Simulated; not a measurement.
Question: The mean radii <r> (bohr) of the occupied orbitals of an atom or ion are listed with their occupations. Method: non-relativistic Kohn-Sham, TPSS, spin-unpolarised, spherical densities, point nucleus; meta-GGA in the generalised Kohn-Sham scheme; computed with a radial shooting solver on a logarithmic mesh with Libxc functionals.

| orbital | occ. | <r> |
|---|---|---|
| 1s | 2 | 0.01439 |
| 2s | 2 | 0.05991 |
| 2p | 6 | 0.05045 |
| 3s | 2 | 0.1476 |
| 3p | 6 | 0.1396 |
| 3d | 10 | 0.1203 |
| 4s | 2 | 0.3076 |
| 4p | 6 | 0.3052 |
| 4d | 10 | 0.2973 |
| 4f | 14 | 0.2769 |
| 5s | 2 | 0.6139 |
| 5p | 6 | 0.6324 |
| 5d | 10 | 0.6798 |
| 6s | 2 | 1.364 |
| 5f | 14 | 0.8458 |
| 6p | 6 | 1.511 |
| 6d | 2 | 2.132 |
| 7s | 2 | 3.537 |
| 7d | 1 | 10.40 |

Name the element and its charge.

Answer: Z = 105, dubnium, charge 0: Db in [Rn] 5f14 6d2 7s2 7d1. The 1s radius gives Z: for a bare nucleus <r> = 1.5/Z, 0.01429 bohr for Z = 105, and screening makes it slightly larger (0.01439 here). The occupations add up to 105, and the charge is Z minus that.

Cost: the run behind this took 0.2 s on one thread (processor not recorded).
